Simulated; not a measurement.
Reactions of CH$_{6}$AlBO, SMILES `OB[CH2][AlH2]`.

Gas-phase electronic energies from the program, PBE0-D4/def2-TZVP geometries. CCSD(T)/CBS is the MP2 limit (def2-TZVPP, def2-QZVPP) plus CCSD(T) − MP2 in def2-TZVPP, frozen cores. This one scheme is used for every species. DFT in def2-TZVPP. Triplets are unrestricted, without spin–orbit coupling. Each species was taken in one conformer, which may not be the lowest. Close contacts that the SMILES don't draw, and that count in the energies: H···Al 1.86 Å in `N[SiH2]B[CH2][AlH2]`.

```
                                                 reaction  MP2/CBS(def2) (eV)  ωB97X-V (eV)  CCSD(T)/CBS(def2) (eV)
        `OB[CH2][AlH2]` + `OBF` → `OBOBF` + `[CH3][AlH2]`               -0.82         -0.85                   -0.84
`OB[CH2][AlH2]` + `[SiH3]S` → `OBS[SiH3]` + `[CH3][AlH2]`               -0.43         -0.39                   -0.41
            `OB[CH2][AlH2]` + CH₄ → `CB[CH2][AlH2]` + H₂O                1.35          1.42                    1.35
      `OB[CH2][AlH2]` → `[CH2]` (triplet) + `O[BH][AlH2]`                5.92          5.76                    5.69
`OB[CH2][AlH2]` + `N[SiH3]` → `N[SiH2]B[CH2][AlH2]` + H₂O                1.21          1.29                    1.18
```

Largest T1 diagnostic: 0.014, for `O[BH][AlH2]`.

Wall times of runs on species here (3 to 14 atoms): PBE0-D4/def2-TZVPP single point (13 runs), 0.2 to 4.6 s each; PBE0-D4/def2-TZVP vibrational analysis (12 runs), 0.8 s to 2.7 min each. They ran on 2 to 4 threads of various AMD EPYC and Arm Neoverse processors (where recorded). Some hosts were shared with other jobs. The program was a development build.
